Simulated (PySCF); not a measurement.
Members of one family of related compounds. Method used: PySCF 2.14.0, density-fitted response routines, TDDFT PBE0/def2-SVPD, vertical, gas phase, core orbitals frozen in the response. Geometries: PBE0-D3(BJ)/def2-SVP; one conformer of each isolated species. Triplets are in the Tamm–Dancoff approximation. 'Strongest' means the level of largest summed f among the lowest 15 singlets; it needn't be the same kind of state in each. Relativistic effects are left out although some hold elements past zinc.

Question: Rank by computed HOMO–LUMO gap, lowest first.
A. Ga(NMe3)F3, `C[N](C)(C)->[Ga]([F])([F])[F]`
B. Ga(NHMe2)F3, `C[NH](C)->[Ga]([F])([F])[F]`
C. Ga(CNMe)F3, `C[N+]#[C-]->[Ga]([F])([F])[F]`
D. Ga(H2O)F3, `[OH2]->[Ga]([F])([F])[F]`
E. Ga(NCMe)F3, `CC#[N]->[Ga]([F])([F])[F]`

Answer: C (8.45 eV), E (8.79 eV), A (8.96 eV), B (9.14 eV), D (9.53 eV).

```tsv
SMILES	gap (eV)	f (S1)	LUMO (eV)	f (strongest)	strongest (eV)	S1 mainly
C[N+]#[C-]->[Ga]([F])([F])[F]	8.45	0.001	-1.78	0.05	7.58	H→L/L+1 (≥92%)
CC#[N]->[Ga]([F])([F])[F]	8.79	0.000	-1.47	0.04	8.01	H-2/H-1→L/L+1 (≥30%)
C[N](C)(C)->[Ga]([F])([F])[F]	8.96	0.026	-0.38	0.19	8.63	H→L (98%)
C[NH](C)->[Ga]([F])([F])[F]	9.14	0.036	-0.58	0.14	8.76	H→L (98%)
[OH2]->[Ga]([F])([F])[F]	9.53	0.001	-1.47	0.15	8.50	H→L (89%)
```

H and L stand for HOMO and LUMO. A slash joins orbitals within 0.01 eV of each other, whose weights are summed (≥ marks a lower bound).

Run times: 5 timed runs behind this (TDDFT PBE0/def2-SVPD; inputs of 7 to 17 atoms) needed 17 s to 4.5 min of wall time each (median 66 s), on one thread of various AMD EPYC, Arm Neoverse and Intel Xeon processors. The hosts were shared, so the times are rough.
